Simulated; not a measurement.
Cost and result for the atomization energy of C5HF7O2Zn, SMILES `[F][Zn-]1[O]C(C(F)(F)F)=CC(C(F)(F)F)=[O+]1` (16 atoms, 16 bonds).

| atom | x (Å) | y (Å) | z (Å) |
| --- | --- | --- | --- |
| F1 | -0.2485 | -1.1482 | 4.2286 |
| Zn2 | -0.1490 | -0.6881 | 2.5328 |
| O3 | -0.2967 | 1.0138 | 1.6139 |
| C4 | -0.1948 | 1.1458 | 0.3686 |
| C5 | -0.3514 | 2.6045 | -0.0965 |
| F6 | -1.5422 | 3.0675 | 0.2712 |
| F7 | -0.2465 | 2.7285 | -1.4179 |
| F8 | 0.5879 | 3.3580 | 0.4674 |
| C9 | 0.0336 | 0.1585 | -0.5840 |
| C10 | 0.1864 | -1.1806 | -0.2409 |
| C11 | 0.4371 | -2.2095 | -1.3577 |
| F12 | 0.4759 | -1.6479 | -2.5641 |
| F13 | -0.5315 | -3.1202 | -1.3542 |
| F14 | 1.5969 | -2.8250 | -1.1484 |
| O15 | 0.1481 | -1.6977 | 0.9036 |
| H16 | 0.0947 | 0.4405 | -1.6223 |

Charge 0, multiplicity 1. For Zn the d shell is correlated and the shells below it are frozen. Scalar relativity is left out up to krypton. The structure was optimised at the PBE0-D4/def2-TZVP level. Program: an electronic-structure code. All runs use 11 threads of an AMD EPYC 7R13 on a shared host and a whole NVIDIA H100 80 GB. Times are those of one run each, without the atoms' runs, and a repeat can differ threefold. Electronic energies, without spin–orbit coupling; frozen cores. CCSD(T)/CBS adds CCSD(T) − MP2 in def2-TZVPP to the MP2 limit, and its time is that of the two runs behind it. T1 = 0.016. With those shells the extrapolation isn't a true limit. B3LYP takes the VWN-RPA correlation (the form of Gaussian; ORCA's B3LYP/G). HSE06 is the plane-wave form, built on full-range PBE exchange.

CCSD(T)/CBS is a level of theory with its own doubt, some kJ/mol a heavy atom from the limit and from the frozen cores, so smaller differences don't rank the functionals.

```tsv
level	functions	wall time
LDA (SPW92)/def2-TZVPP	512	2.8 s
PBE0-D4/def2-TZVPP	512	3 s
PBE-D4/def2-TZVPP (with forces)	512	3.1 s
HSE06-D4/def2-TZVPP	512	3.1 s
B3LYP-D4/def2-TZVPP (with forces)	512	3.7 s
ωB97X-V/def2-TZVPP	512	4.2 s
PBE-QIDH/def2-TZVPP	512	4.5 s
B97M-V/def2-TZVPP	512	4.9 s
ωB97M-V/def2-TZVPP (with forces)	512	5.5 s
CCSD(T)/def2-SVP	232	7 s
MP2/def2-QZVPP	928	8.1 s
CCSD(T)/def2-TZVPP	512	110 s
CCSD(T)/CBS(def2)	–	120 s
```

Question: What atomization energy does each give, and how far from CCSD(T)/CBS? (Estimate.)

Answer: The calculation gave: 
```tsv
level	atomization (kJ/mol)	difference from CCSD(T)/CBS	per bond
LDA (SPW92)/def2-TZVPP	8638.7	1631.7	102.0
PBE0-D4/def2-TZVPP	7090.8	83.8	5.2
PBE-D4/def2-TZVPP (with forces)	7410.7	403.7	25.2
HSE06-D4/def2-TZVPP	7099.8	92.8	5.8
B3LYP-D4/def2-TZVPP (with forces)	6944.9	-62.1	-3.9
ωB97X-V/def2-TZVPP	7055.3	48.3	3.0
PBE-QIDH/def2-TZVPP	7000.9	-6.1	-0.4
B97M-V/def2-TZVPP	7021.7	14.7	0.9
ωB97M-V/def2-TZVPP (with forces)	7043.1	36.1	2.3
CCSD(T)/def2-SVP	6699.5	-307.5	-19.2
MP2/def2-QZVPP	7319.9	312.9	19.6
CCSD(T)/def2-TZVPP	6787.4	-219.6	-13.7
CCSD(T)/CBS(def2)	7007.0	0.0	0.0
```

In def2-TZVPP, CCSD(T) changes the Hartree–Fock value by +2125.1 kJ/mol (the triples alone add +189.1 kJ/mol) and MP2 changes it by +2523.7 kJ/mol; breaking electron pairs costs correlation energy, which Hartree–Fock lacks. From BLYP to BHLYP (50 % exact exchange), in def2-TZVPP and without D4, the atomization energy moves by −469.9 kJ/mol: exact exchange takes away binding that semilocal exchange gives to molecules. Leaving LDA and LC-ωPBE aside and taking each functional with its dispersion term where it has one, the values, not all of them listed here, spread over 872.7 kJ/mol, from BHLYP-D4 to PBE-D4. LDA lies +1276.4 kJ/mol from PBE without D4, its usual overbinding.
